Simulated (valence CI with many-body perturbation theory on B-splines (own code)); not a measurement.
Valence orbitals of Db⁴²⁺

Calculated by valence CI with perturbative core correlation (CI+MBPT): three valence electrons over a frozen Dirac-Fock core [Kr] 4d10 4f14, a basis of 11 s, 11 p, 9 d, 7 f, 5 g, 2 h, 1 i functions for each j, with the one-electron correlation potential Σ1 (screened to all orders), the two-electron term Σ2, the three-electron term Σ3, Breit, model QED; selected single and double excitations, second order for the rest (own B-spline code, finite nucleus).

The last digits are not significant, and no measured levels were compared; by estimate large intervals hold to a few tenths of a per cent, small ones and those within an open d or f shell to about a per cent. The list stops below the first excitations out of the core. The start configuration was taken from a lighter ion of the sequence.

These are the spectroscopic orbitals of the CI (the correlating ones are not listed), shaped by the core and the other valence electrons. h is the expectation value of the core's Dirac-Fock operator, without the valence repulsion; Σ1 is computed up to l = 3 at one energy for each symmetry, that of its lowest orbital but kept below the first core excitation, so for empty shells it is not the orbital's own correlation shift; Breit and QED include the response of the core.

```tsv
Orbital	h (hartree)	Σ1 (cm⁻¹)	Breit (cm⁻¹)	QED (cm⁻¹)	⟨r⟩ (bohr)
5s1/2	-72.425	-27671	18237	13804	0.4786
6s1/2	-44.661	-9742	8418	6465	0.7748
7s1/2	-30.405	-4759	4531	3558	1.140
8s1/2	-22.053	-2743	2764	2180	1.574
5p1/2	-68.835	-28163	27696	2511	0.4839
6p1/2	-42.827	-9967	12863	1178	0.7898
7p1/2	-29.348	-4961	6973	661	1.162
8p1/2	-21.39	-2887	4300	409	1.604
5p3/2	-62.157	-20452	12147	2723	0.5388
6p3/2	-39.564	-8003	5923	1340	0.8568
7p3/2	-27.488	-4157	3947	769	1.242
8p3/2	-20.227	-2479	2474	483	1.698
5d3/2	-56.683	-18697	10010	-462	0.5504
6d3/2	-36.705	-7811	5066	-225	0.8830
7d3/2	-25.807	-4196	2954	-129	1.283
5d5/2	-55.485	-17143	6631	62.7	0.5638
6d5/2	-36.092	-7274	3334	39.1	0.8991
7d5/2	-25.448	-3930	1993	25.2	1.302
5f5/2	-48.839	-15464	3504	-532	0.5745
6f5/2	-32.672	-6873	1906	-281	0.9288
5f7/2	-48.508	-14787	1769	-302	0.5795
6f7/2	-32.494	-6549	909	-158	0.9347
5g7/2	-42.302		898	-137	0.5728
5g9/2	-42.252		47.8	-72.4	0.5744
```

Among the shells of the start configuration 5s2 5p1, Σ1 is largest in size for 5p1/2, where it is 0.19 % of h.

Lowest root of each symmetry, sizes in configuration state functions:

```
  J  Parity  Roots  Reference  Variational  Second order  Change by selected CI (cm⁻¹)  Change by second order (cm⁻¹)
1/2    even      3         48         3604          7287                         -3410                             -1
3/2    even      3         79         5575         15292                         -1806                             -2
5/2    even      2         87         5674         20057                         -2362                             -3
1/2     odd      2         47         3098          6882                         -3105                             -1
3/2     odd      2         77         4653         12814                         -2743                             -2
```

The calculation behind this took 79 s of wall time on one thread of Intel Xeon Platinum 8488C (Sapphire Rapids). The host was shared with other jobs, which can slow a run.
